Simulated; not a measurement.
Ar III, configuration [Ne] 3s2 3p4.

Calculated with a radial shooting solver on a logarithmic mesh with Libxc functionals: scalar-relativistic Kohn-Sham, SCAN, spin-polarised, spherical densities, finite nucleus; open shells are filled with parallel spins first; meta-GGA in the generalised Kohn-Sham scheme; Fermi nuclear charge, rms radius 3.4274 fm.

Energy parts (eV):
total: -14364.085
kinetic: 14441.473
electron-nucleus: -33822.518
Hartree: 5839.798
exchange-correlation: -822.839

Orbitals (lengths in bohr, moments of r in powers of bohr):
orbital,occ.,eigenvalue (eV),<1/r>
1s up,1,-3167.132,17.69
1s down,1,-3166.467,17.69
2s up,1,-332.8987,3.574
2s down,1,-332.5457,3.571
2p up,3,-263.8481,3.462
2p down,3,-263.1242,3.459
3s up,1,-53.1762,1.039
3s down,1,-49.7257,1.029
3p up,3,-37.1807,0.9279
3p down,1,-33.9122,0.9143

The highest occupied level is 3p down at -33.912 eV. The density falls to 0.001 e/bohr^3 at r = 3.17 bohr. The electron density at the nucleus is 4351 e/bohr^3 (large components only). For comparison, the ionisation energy in NIST's Atomic Spectra Database is 40.74 eV (semi-empirical). In exact Kohn-Sham theory the highest level is minus the ionisation energy, but local and semilocal functionals leave it too shallow, through self-interaction and a potential that decays too fast; potentials with the right tail come closer. Spin moment in Bohr magnetons: 2.

Timing: the run behind this took 0.15 s (wall time) on one thread (processor not recorded).
